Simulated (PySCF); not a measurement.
Species: Cu(CNMe)F, C2H3CuFN (singlet state).
Bonds: Cu1–C2, Cu1–F8, C2–N3, N3–C4. Hydrogens: H5, H6, H7 on C4.

Computed, not measured: PBE0-D3(BJ)/def2-SVP geometry optimisation, gas phase (PySCF).

(1) What internal coordinates does the optimisation give?

Results:

(1) 
```
               bond  length (bohr)
             Cu1–C2          3.400
             Cu1–F8          3.307
              C2–N3          2.205
              N3–C4          2.656
C4–H5, C4–H6, C4–H7          2.078
```

Bonds in one row agree within 0.02 bohr and their mean is given. A selection of angles:
```
    angle  degrees
C2–Cu1–F8    180.0
Cu1–C2–N3    179.7
 C2–N3–C4    179.9
 N3–C4–H5    109.9
 H5–C4–H6    109.1
```

The 5 heavy atoms lie on one line within 0.05 Å. The 2 C–N bonds span 1.167 Å (C2–N3) to 1.405 Å (N3–C4), a spread of 0.238 Å.

Point group: C3v (tolerance 0.08 Å). Stationary, but not proved a minimum.

On one thread of an AMD EPYC (shared host), this took 70 s wall and 0.41 GiB of memory at its peak. That covers the optimisation of the geometry.
